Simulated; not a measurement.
Kinetic energies: the exact non-interacting value of the Kohn-Sham orbitals and orbital-free approximations, as 100 (|E| - |E exact|)/|E exact|, negative where the magnitude is too small. Species: Po+ [Hg] 6p3; Eu [Xe] 4f7 6s2; Hg2+ [Xe] 4f14 5d10. Calculated with a radial shooting solver on a logarithmic mesh with Libxc functionals: non-relativistic Kohn-Sham, PBE, spin-polarised, spherical densities, point nucleus. Every spin shell is full or empty, so the densities are truly spherical. Functionals are evaluated on that one density, not self-consistently.

| functional | Po+ | Eu | Hg2+ |
|---|---|---|---|
| exact (hartree) | 20675.3 | 10423.3 | 18407.5 |
| Thomas-Fermi | -4.53 | -5.02 | -4.62 |
| von Weizsacker | -65.18 | -61.51 | -64.59 |
| TF + vW/9 | -0.66 | -0.74 | -0.69 |
| TF + vW/5 | +2.43 | +2.68 | +2.46 |
| revAPBEK | +0.19 | +0.19 | +0.18 |
| Perdew 92 | -0.66 | -0.73 | -0.68 |
| Pearson | -0.81 | -0.93 | -0.84 |
| LKT | +15.63 | +17.47 | +15.91 |

Time and hardware: 3 timed runs behind this needed 0.57 to 0.64 s of wall time each, on one thread (processor not recorded).
